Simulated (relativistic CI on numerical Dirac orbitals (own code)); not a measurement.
## Lr25+: computed level list

Method of calculation: Dirac-Coulomb-Breit CI, separate exchange-only KLI orbitals for each configuration, a model potential for QED, unscaled Slater integrals (own radial code, finite nucleus).

Configurations in the expansion (outside the closed core [Kr] 4d10 4f14): 5s2 5p6 5d10, 5s2 5p6 5d9 5f, 5s2 5p6 5d9 6s, 5s2 5p6 5d9 5g, 5s2 5p5 5d10 5f, 5s2 5p6 5d9 6p, 5s2 5p5 5d10 5g, 5s2 5p6 5d9 6d, 5s 5p6 5d10 5f, 5s2 5p5 5d10 6s. Double excitations out of closed p, d and f shells are left out; levels of such configurations are missing from the list, as are those of other unlisted configurations, and high levels can miss mixing partners.

```tsv
No.	Configuration	Term	J	E (cm⁻¹)	%	Next component (%)	Lifetime (s)	jj configuration (%)
1	5s2 5p6 5d10	1S	0	0	100			closed (100)
2	5s2 5p6 5d9 5f	3P°	0	1251699	100			5d5/2^5 5f5/2 (100)
3	5s2 5p6 5d9 5f	3P°	1	1267501	79	21 3D°	2.42e-09	5d5/2^5 5f5/2 (89)
4	5s2 5p6 5d9 5f	3H°	5	1291117	58	39 1H°		5d5/2^5 5f5/2 (99)
5	5s2 5p6 5d9 5f	3D°	2	1292961	52	30 3P°	1.57e-04	5d5/2^5 5f5/2 (88)
6	5s2 5p6 5d9 6s	3D	3	1303966	100		4.61e-03	5d5/2^5 6s (100)
7	5s2 5p6 5d9 5f	3F°	3	1308922	58	24 3D°	7.67e-03	5d5/2^5 5f5/2 (93)
8	5s2 5p6 5d9 5f	3G°	4	1313019	48	22 1G°	1.58e-02	5d5/2^5 5f5/2 (98)
9	5s2 5p6 5d9 6s	1D	2	1313770	55	45 3D	5.60e-08	5d5/2^5 6s (100)
10	5s2 5p6 5d9 5f	3H°	6	1316104	100		4.97e-03	5d5/2^5 5f7/2 (100)
11	5s2 5p6 5d9 5f	1D°	2	1324124	52	25 3P°	1.98e-05	5d5/2^5 5f7/2 (87)
12	5s2 5p6 5d9 5f	3F°	4	1344011	64	32 1G°	4.81e-04	5d5/2^5 5f7/2 (99)
13	5s2 5p6 5d9 5f	3G°	5	1354354	80	18 1H°	9.97e-04	5d5/2^5 5f7/2 (100)
14	5s2 5p6 5d9 5f	1F°	3	1361449	43	43 3D°	8.45e-05	5d5/2^5 5f7/2 (92)
15	5s2 5p6 5d9 5f	3D°	1	1389199	76	20 3P°	5.13e-12	5d5/2^5 5f7/2 (52)
16	5s2 5p6 5d9 5f	3H°	4	1453814	79	16 1G°	1.45e-05	5d3/2^3 5d5/2^6 5f5/2 (98)
17	5s2 5p6 5d9 5f	1D°	2	1463633	47	36 3F°	1.21e-06	5d3/2^3 5d5/2^6 5f5/2 (86)
18	5s2 5p6 5d9 6s	3D	1	1472859	100		1.48e-06	5d3/2^3 5d5/2^6 6s (100)
19	5s2 5p6 5d9 6s	3D	2	1479447	55	45 1D	4.42e-08	5d3/2^3 5d5/2^6 6s (100)
20	5s2 5p6 5d9 5f	3D°	2	1485071	48	28 3P°	7.09e-07	5d3/2^3 5d5/2^6 5f7/2 (85)
21	5s2 5p6 5d9 5f	3G°	3	1493518	72	18 1F°	9.56e-07	5d3/2^3 5d5/2^6 5f5/2 (92)
22	5s2 5p6 5d9 5f	1H°	5	1500101	43	41 3H°	1.21e-05	5d3/2^3 5d5/2^6 5f7/2 (99)
23	5s2 5p6 5d9 5f	1F°	3	1517127	34	33 3D°	2.17e-07	5d3/2^3 5d5/2^6 5f7/2 (91)
24	5s2 5p6 5d9 5f	3G°	4	1520006	47	31 1G°	4.55e-06	5d3/2^3 5d5/2^6 5f7/2 (99)
25	5s2 5p6 5d9 6p	3P°	2	1620488	52	32 3D°	5.74e-11	5d5/2^5 6p1/2 (99)
26	5s2 5p6 5d9 6p	3F°	3	1627522	46	33 1F°	5.23e-11	5d5/2^5 6p1/2 (100)
27	5s2 5p6 5d9 5f	1P°	1	1716900	85	5 5s2 5p6 5d9 6p 3D°	1.68e-13	5d3/2^3 5d5/2^6 5f5/2 (54)
28	5s2 5p6 5d9 6p	3F°	2	1791814	77	17 1D°	5.27e-11	5d3/2^3 5d5/2^6 6p1/2 (100)
29	5s2 5p6 5d9 6p	3D°	1	1817104	43	27 1P°	2.94e-13	5d3/2^3 5d5/2^6 6p1/2 (88)
30	5s2 5p6 5d9 6p	3F°	4	1998539	100		5.15e-12	5d5/2^5 6p3/2 (100)
```

Energies count from the lowest computed level; ° marks odd parity; lifetimes are radiative, by E1, M1, E2, M2, E3 decay to levels of this space only; some are left blank where a channel outside the calculation adds to the decay or the decay crosses a small, uncertain gap. Filled j subshells are mostly left out of the jj labels.

The mean weight of the leading LS term, summed over parents, in these 30 levels is 67 %, and that of the leading jj configuration (from the same eigenvectors) 93 %, so jj coupling describes them better and the LS labels are nominal.

At this charge energies of transitions that change n are usually good to better than 1 %, and those within a shell (Δn = 0) to a few per cent.

LS names give the leading component of a level, which can be under half, so a name can repeat, a term be missing and a line seem to break the LS rules.

Timing: the calculation behind this took 0.69 s on one thread of Intel Xeon 6975P-C (Granite Rapids). The host was shared with other jobs, which can slow a run.
